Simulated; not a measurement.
Results of a calculation; reference values are marked as such.
Isoelectronic series with 62 electrons, all held in the configuration [Xe] 4f6 6s2, which need not be the ground one along the series. Code: a radial shooting solver on a logarithmic mesh with Libxc functionals. Model: scalar-relativistic Kohn-Sham, PBE, spin-polarised, spherical densities, finite nucleus; open shells are filled with parallel spins first (spin-orbit coupling, left out, can overturn this in heavy ions); Fermi nuclear charge, rms radius of each element as measured or else 0.836 A^(1/3) + 0.57 fm. Total energies (hartree) and orbital eigenvalues (eV):

ion,E (hartree),6s down,4f up,6s up
Sm,-10426.7492,-3.4328,-3.6695,-3.6729
Ho5+,-12606.4509,-49.3310,-108.1864,-49.8151
Hf10+,-15033.8108,-122.5476,-269.9739,-123.2482
Ir15+,-17718.2917,-219.7802,-479.7900,-220.6787
Pb20+,-20671.9145,-340.4512,-734.9098,-341.5428
Fr25+,-23909.2763,-484.7583,-1034.057,-486.0445
U30+,-27448.5379,-653.3394,-1376.516,-654.8250
Bk35+,-31313.0262,-847.2078,-1761.829,-848.9005
No40+,-35528.6387,-1067.686,-2189.701,-1069.595
Bh45+,-40130.4184,-1316.546,-2659.899,-1318.682
Cn50+,-45161.1891,-1596.032,-3172.246,-1598.407
Ts55+,-50678.7102,-1909.087,-3726.565,-1911.714

4f up drops below 6s up between Sm and Ho5+.

Time and hardware: 12 timed runs behind this took 0.28 to 0.3 s of wall time each (median 0.29 s), on one thread (processor not recorded).
